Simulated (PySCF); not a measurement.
PySCF input for Zn(H)(NH2) (H3NZn), SMILES [NH2][ZnH], CAM-B3LYP/def2-TZVPD. Geometry: PBE0-D3(BJ)/def2-TZVP.

```python
import numpy as np
from pyscf import gto, scf, dft, lo
from pyscf.data import radii
from pyscf.prop.polarizability import rks as pol

mol = gto.M(
    atom='''
    Zn   -0.39607011    0.00541856    0.00000000
    H    -1.91896304   -0.02494984   -0.00000001
    N     1.41878574   -0.07827993   -0.00000000
    H     1.93478303    0.20517629    0.81940292
    H     1.93478304    0.20517629   -0.81940292
    ''',
    basis='def2-TZVPD',
    charge=0,
    spin=0,
    symmetry=True,
    max_memory=1600,
    verbose=4,
)
mf = dft.RKS(mol, xc='cam-b3lyp').density_fit(auxbasis='def2-universal-jkfit')
mf.grids.level = 3
mf.conv_tol = 1e-10
mf.max_cycle = 100
mf.kernel()
mf.analyze()

# [left out here: the lines that compute and print the populations, bond orders and multipoles]
```

Program output:

```
PySCF version 2.14.0

[INPUT] verbose = 4
[INPUT] num. atoms = 5
[INPUT] num. electrons = 40
[INPUT] charge = 0
[INPUT] spin (= nelec alpha-beta = 2S) = 0
[INPUT] symmetry True subgroup None
[INPUT] Mole.unit = angstrom
[INPUT] Symbol           X                Y                Z      unit          X                Y                Z       unit  Magmom
[INPUT]  1 Zn    -0.396070110000   0.005418560000   0.000000000000 AA   -0.748464034026   0.010239594390   0.000000000000 Bohr   0.0
[INPUT]  2 H     -1.918963040000  -0.024949840000  -0.000000010000 AA   -3.626314588763  -0.047148364452  -0.000000018897 Bohr   0.0
[INPUT]  3 N      1.418785740000  -0.078279930000   0.000000000000 AA    2.681116478038  -0.147927628750   0.000000000000 Bohr   0.0
[INPUT]  4 H      1.934783030000   0.205176290000   0.819402920000 AA    3.656210037156   0.387726995354   1.548447104469 Bohr   0.0
[INPUT]  5 H      1.934783040000   0.205176290000  -0.819402920000 AA    3.656210056053   0.387726995354  -1.548447104469 Bohr   0.0

nuclear repulsion = 93.4418161540072
point group symmetry = Cs
symmetry origin: [-4.25188382e-09  1.41729459e-09 -4.72431533e-10]
symmetry axis x: [1.00000000e+00 8.12321858e-11 3.84150433e-10]
symmetry axis y: [ 8.12321857e-11 -1.00000000e+00  2.05475158e-10]
symmetry axis z: [ 3.84150433e-10 -2.05475436e-10 -1.00000000e+00]
num. orbitals of irrep A' = 75
num. orbitals of irrep A" = 40
number of shells = 45
number of NR pGTOs = 183
number of NR cGTOs = 115
basis = def2-TZVPD
ecp = {}


[settings echo left out]
init E= -1835.63651242771
HOMO (A') = -0.301495878208467  LUMO (A') = -0.0230593800745496  gap/eV = 7.57664
cycle= 1 E= -1835.95282999413  delta_E= -0.316  |g|= 0.973  |ddm|= 1.61
HOMO (A') = -0.195886924235182  LUMO (A") = -0.00215520466281127  gap/eV = 5.27171
cycle= 2 E= -1835.79064795071  delta_E= 0.162  |g|= 1.72  |ddm|= 1.31
HOMO (A') = -0.29272340964706  LUMO (A") = 0.00483847491929179  gap/eV = 8.09707
[...]
MO #2 (A' #2), energy= -42.2902318648313 occ= 2
MO #3 (A" #1), energy= -37.2716816373021 occ= 2
MO #4 (A' #3), energy= -37.270792792 occ= 2
MO #5 (A' #4), energy= -37.2682690931994 occ= 2
MO #6 (A' #5), energy= -14.3497616115407 occ= 2
MO #7 (A' #6), energy= -4.91161423161851 occ= 2
MO #8 (A" #2), energy= -3.30615279881236 occ= 2
MO #9 (A' #7), energy= -3.30396268284074 occ= 2
MO #10 (A' #8), energy= -3.29930828547226 occ= 2
MO #11 (A' #9), energy= -0.889416612080907 occ= 2
MO #12 (A' #10), energy= -0.600343529497318 occ= 2
MO #13 (A" #3), energy= -0.588088495184449 occ= 2
MO #14 (A" #4), energy= -0.582128416501074 occ= 2
MO #15 (A' #11), energy= -0.582092919279394 occ= 2
MO #16 (A' #12), energy= -0.580179942858887 occ= 2
MO #17 (A" #5), energy= -0.513788284917236 occ= 2
MO #18 (A' #13), energy= -0.431951054634986 occ= 2
MO #19 (A' #14), energy= -0.375477790256333 occ= 2
MO #20 (A' #15), energy= -0.304356370091618 occ= 2
MO #21 (A" #6), energy= 0.00622883361903526 occ= 0
MO #22 (A' #16), energy= 0.0131898594376051 occ= 0
MO #23 (A' #17), energy= 0.0196794725975442 occ= 0
MO #24 (A' #18), energy= 0.0536041861579242 occ= 0
MO #25 (A" #7), energy= 0.0638421617168765 occ= 0
MO #26 (A' #19), energy= 0.0726884989083816 occ= 0
MO #27 (A' #20), energy= 0.0958904666458879 occ= 0
MO #28 (A" #8), energy= 0.13696798348618 occ= 0
MO #29 (A' #21), energy= 0.140057522371278 occ= 0
MO #30 (A' #22), energy= 0.168256761010049 occ= 0
MO #31 (A' #23), energy= 0.180144490561868 occ= 0
MO #32 (A" #9), energy= 0.201412909573757 occ= 0
MO #33 (A" #10), energy= 0.209872550894432 occ= 0
MO #34 (A' #24), energy= 0.212620541431506 occ= 0
MO #35 (A' #25), energy= 0.240011341626522 occ= 0
MO #36 (A' #26), energy= 0.270179282153386 occ= 0
MO #37 (A" #11), energy= 0.277956104464726 occ= 0
MO #38 (A' #27), energy= 0.294694906974387 occ= 0
MO #39 (A' #28), energy= 0.313771558472329 occ= 0
MO #40 (A" #12), energy= 0.323423758942828 occ= 0
MO #41 (A" #13), energy= 0.325454874805609 occ= 0
MO #42 (A' #29), energy= 0.328821900106162 occ= 0
MO #43 (A' #30), energy= 0.339174833979506 occ= 0
MO #44 (A" #14), energy= 0.359839504866364 occ= 0
MO #45 (A" #15), energy= 0.443017348797187 occ= 0
MO #46 (A' #31), energy= 0.444552084728478 occ= 0
MO #47 (A' #32), energy= 0.48095585284131 occ= 0
MO #48 (A' #33), energy= 0.49570394578349 occ= 0
MO #49 (A" #16), energy= 0.500949308506728 occ= 0
MO #50 (A' #34), energy= 0.551394781017013 occ= 0
MO #51 (A' #35), energy= 0.58401724233892 occ= 0
MO #52 (A' #36), energy= 0.615846008363288 occ= 0
MO #53 (A" #17), energy= 0.639326777263369 occ= 0
MO #54 (A' #37), energy= 0.65032195254549 occ= 0
MO #55 (A' #38), energy= 0.719837947655914 occ= 0
MO #56 (A' #39), energy= 0.729171192383368 occ= 0
MO #57 (A" #18), energy= 0.770826122357867 occ= 0
MO #58 (A" #19), energy= 0.848897683960429 occ= 0
MO #59 (A' #40), energy= 0.861463809802277 occ= 0
MO #60 (A' #41), energy= 0.913517200830391 occ= 0
MO #61 (A' #42), energy= 1.24145560309789 occ= 0
MO #62 (A" #20), energy= 1.24749983087387 occ= 0
MO #63 (A' #43), energy= 1.26119490087309 occ= 0
MO #64 (A" #21), energy= 1.30494722309254 occ= 0
MO #65 (A' #44), energy= 1.38274580897699 occ= 0
MO #66 (A" #22), energy= 1.40399067765332 occ= 0
MO #67 (A' #45), energy= 1.45041263890008 occ= 0
MO #68 (A" #23), energy= 1.51718046061033 occ= 0
MO #69 (A' #46), energy= 1.5466532783901 occ= 0
MO #70 (A' #47), energy= 1.69419547901406 occ= 0
MO #71 (A" #24), energy= 1.74248078365794 occ= 0
MO #72 (A' #48), energy= 1.79939160914929 occ= 0
MO #73 (A" #25), energy= 1.89243412442392 occ= 0
MO #74 (A' #49), energy= 1.94384155022487 occ= 0
MO #75 (A' #50), energy= 2.11994153121295 occ= 0
MO #76 (A" #26), energy= 2.15368319322092 occ= 0
MO #77 (A' #51), energy= 2.17435661261662 occ= 0
MO #78 (A" #27), energy= 2.32383023487682 occ= 0
MO #79 (A' #52), energy= 2.39999173705767 occ= 0
MO #80 (A' #53), energy= 2.46972275933079 occ= 0
MO #81 (A' #54), energy= 2.49809094851307 occ= 0
MO #82 (A" #28), energy= 2.52366184277683 occ= 0
MO #83 (A' #55), energy= 2.56340021728083 occ= 0
MO #84 (A" #29), energy= 2.80189078313856 occ= 0
MO #85 (A' #56), energy= 2.83221837704182 occ= 0
MO #86 (A' #57), energy= 2.96608294750283 occ= 0
MO #87 (A' #58), energy= 3.07964754231641 occ= 0
MO #88 (A' #59), energy= 3.27483368106916 occ= 0
MO #89 (A" #30), energy= 3.32931442800191 occ= 0
MO #90 (A' #60), energy= 4.14206973913061 occ= 0
MO #91 (A' #61), energy= 4.1587100925022 occ= 0
MO #92 (A' #62), energy= 4.3016195163782 occ= 0
MO #93 (A" #31), energy= 4.41214461601929 occ= 0
MO #94 (A' #63), energy= 4.43113931620664 occ= 0
MO #95 (A" #32), energy= 4.46756060944419 occ= 0
MO #96 (A' #64), energy= 4.82872743468169 occ= 0
MO #97 (A" #33), energy= 4.83587525006243 occ= 0
MO #98 (A' #65), energy= 4.84408200021768 occ= 0
MO #99 (A" #34), energy= 4.87166476542135 occ= 0
MO #100 (A' #66), energy= 4.91444308427836 occ= 0
MO #101 (A" #35), energy= 4.97953555921973 occ= 0
MO #102 (A' #67), energy= 5.01969065079803 occ= 0
MO #103 (A" #36), energy= 5.05534478694772 occ= 0
MO #104 (A' #68), energy= 5.10409930500332 occ= 0
MO #105 (A' #69), energy= 5.43855021166599 occ= 0
MO #106 (A" #37), energy= 5.45427880733054 occ= 0
MO #107 (A' #70), energy= 5.8306160208177 occ= 0
MO #108 (A" #38), energy= 6.57535376566494 occ= 0
MO #109 (A' #71), energy= 6.57536078135976 occ= 0
MO #110 (A' #72), energy= 6.58454552990801 occ= 0
MO #111 (A" #39), energy= 6.58459530288498 occ= 0
MO #112 (A' #73), energy= 6.61757099092051 occ= 0
MO #113 (A" #40), energy= 6.62268516582407 occ= 0
MO #114 (A' #74), energy= 6.78268036561444 occ= 0
MO #115 (A' #75), energy= 31.9806611383982 occ= 0
 ** Mulliken pop on meta-lowdin orthogonal AOs  **
 ** Mulliken pop  **
pop of  0 Zn 1s           1.99998
pop of  0 Zn 2s           1.99974
pop of  0 Zn 3s           1.99928
pop of  0 Zn 4s           0.94814
pop of  0 Zn 5s           0.00652
pop of  0 Zn 6s           0.00072
pop of  0 Zn 2px          1.99997
pop of  0 Zn 2py          1.99997
pop of  0 Zn 2pz          1.99997
pop of  0 Zn 3px          1.99995
pop of  0 Zn 3py          1.99993
pop of  0 Zn 3pz          1.99992
pop of  0 Zn 4px          0.02894
pop of  0 Zn 4py          0.04141
pop of  0 Zn 4pz          0.00052
pop of  0 Zn 5px          0.01277
pop of  0 Zn 5py          0.00058
pop of  0 Zn 5pz          0.00052
pop of  0 Zn 6px          0.00032
pop of  0 Zn 6py          0.00003
pop of  0 Zn 6pz          0.00004
pop of  0 Zn 7px          0.00011
pop of  0 Zn 7py          0.00001
pop of  0 Zn 7pz          0.00000
pop of  0 Zn 3dxy         1.99652
pop of  0 Zn 3dyz         1.99863
pop of  0 Zn 3dz^2        1.98083
pop of  0 Zn 3dxz         1.99604
pop of  0 Zn 3dx2-y2      1.94708
pop of  0 Zn 4dxy         0.00138
pop of  0 Zn 4dyz         0.00020
pop of  0 Zn 4dz^2        0.00036
pop of  0 Zn 4dxz         0.00025
pop of  0 Zn 4dx2-y2      0.00089
pop of  0 Zn 5dxy         0.00201
pop of  0 Zn 5dyz         0.00104
pop of  0 Zn 5dz^2        0.00091
pop of  0 Zn 5dxz         0.00108
pop of  0 Zn 5dx2-y2      0.00084
pop of  0 Zn 6dxy         0.00112
pop of  0 Zn 6dyz         0.00001
pop of  0 Zn 6dz^2        0.00021
pop of  0 Zn 6dxz         0.00020
pop of  0 Zn 6dx2-y2      0.00068
pop of  0 Zn 4f-3         0.00001
pop of  0 Zn 4f-2         0.00000
pop of  0 Zn 4f-1         0.00000
pop of  0 Zn 4f+0         0.00000
pop of  0 Zn 4f+1         0.00000
pop of  0 Zn 4f+2         0.00000
pop of  0 Zn 4f+3         0.00000
pop of  1 H 1s            1.37475
pop of  1 H 2s            0.00633
pop of  1 H 3s            0.00375
pop of  1 H 2px           0.00584
pop of  1 H 2py           0.00236
pop of  1 H 2pz           0.00042
pop of  1 H 3px           0.00101
pop of  1 H 3py           0.00293
pop of  1 H 3pz           0.00011
pop of  2 N 1s            1.99992
pop of  2 N 2s            1.43857
pop of  2 N 3s            0.00759
pop of  2 N 4s            0.00108
pop of  2 N 5s            0.00135
pop of  2 N 6s            0.00058
pop of  2 N 2px           1.49056
pop of  2 N 2py           1.80344
pop of  2 N 2pz           1.23053
pop of  2 N 3px           0.01233
pop of  2 N 3py           0.03306
pop of  2 N 3pz           0.00059
pop of  2 N 4px           0.00031
pop of  2 N 4py           0.00358
pop of  2 N 4pz           0.00001
pop of  2 N 3dxy          0.00197
pop of  2 N 3dyz          0.00122
pop of  2 N 3dz^2         0.00138
pop of  2 N 3dxz          0.00045
pop of  2 N 3dx2-y2       0.00235
pop of  2 N 4dxy          0.00135
pop of  2 N 4dyz          0.00003
pop of  2 N 4dz^2         0.00012
pop of  2 N 4dxz          0.00084
pop of  2 N 4dx2-y2       0.00030
pop of  2 N 5dxy          0.00165
pop of  2 N 5dyz          0.00005
pop of  2 N 5dz^2         0.00048
pop of  2 N 5dxz          0.00082
pop of  2 N 5dx2-y2       0.00122
pop of  2 N 4f-3          0.00027
pop of  2 N 4f-2          0.00007
pop of  2 N 4f-1          0.00029
pop of  2 N 4f+0          0.00006
pop of  2 N 4f+1          0.00064
pop of  2 N 4f+2          0.00011
pop of  2 N 4f+3          0.00028
pop of  3 H 1s            0.76623
pop of  3 H 2s            0.00535
pop of  3 H 3s            0.00331
pop of  3 H 2px           0.00206
pop of  3 H 2py           0.00901
pop of  3 H 2pz           0.00045
pop of  3 H 3px           0.00195
pop of  3 H 3py           0.00805
pop of  3 H 3pz           0.00029
pop of  4 H 1s            0.76623
pop of  4 H 2s            0.00535
pop of  4 H 3s            0.00331
pop of  4 H 2px           0.00206
pop of  4 H 2py           0.00901
pop of  4 H 2pz           0.00045
pop of  4 H 3px           0.00195
pop of  4 H 3py           0.00805
pop of  4 H 3pz           0.00029
 [note: PySCF takes these on meta-Lowdin orbitals]
 ** Mulliken atomic charges  **
charge of    0Zn =      1.03036
charge of    1H =     -0.39750
charge of    2N =     -1.03944
charge of    3H =      0.20329
charge of    4H =      0.20329
Dipole moment(X, Y, Z, Debye):  0.35144,  0.78074, -0.00000
Mulliken charges [-0.0335  0.0675 -0.4331  0.1996  0.1996] spin [0. 0. 0. 0. 0.]
lowdin charges [ 0.6286 -0.2101 -0.2825 -0.068  -0.068 ] spin [0. 0. 0. 0. 0.]
meta_lowdin charges [ 1.0304 -0.3975 -1.0394  0.2033  0.2033] spin [0. 0. 0. 0. 0.]
IAO charges [ 1.1661 -0.4572 -1.2163  0.2537  0.2537] spin [0. 0. 0. 0. 0.]
bond order Zn1-H2: Mayer 0.933, Wiberg (Lowdin) 1.004
bond order Zn1-N3: Mayer 1.007, Wiberg (Lowdin) 1.174
bond order H2-N3: Mayer 0.054, Wiberg (Lowdin) 0.138
bond order Zn1-H4: Mayer 0.021, Wiberg (Lowdin) 0.145
bond order N3-H4: Mayer 1.012, Wiberg (Lowdin) 1.269
bond order Zn1-H5: Mayer 0.021, Wiberg (Lowdin) 0.145
bond order N3-H5: Mayer 1.012, Wiberg (Lowdin) 1.269
bond order H4-H5: Mayer 0.027, Wiberg (Lowdin) 0.164
dipole / D [ 0.3514  0.7807 -0.    ] traceless quadrupole (Buckingham) / D A [[-3.9685  2.6102 -0.    ]
 [ 2.6102 -0.9149 -0.    ]
 [-0.     -0.      4.8834]]
ESP charges [ 0.7275 -0.3157 -1.0415  0.3149  0.3149]
Isotropic polarizability 36.2084133506
Polarizability anisotropy 14.164290595
```

The run converged.

Cost: very roughly 11 core-seconds.
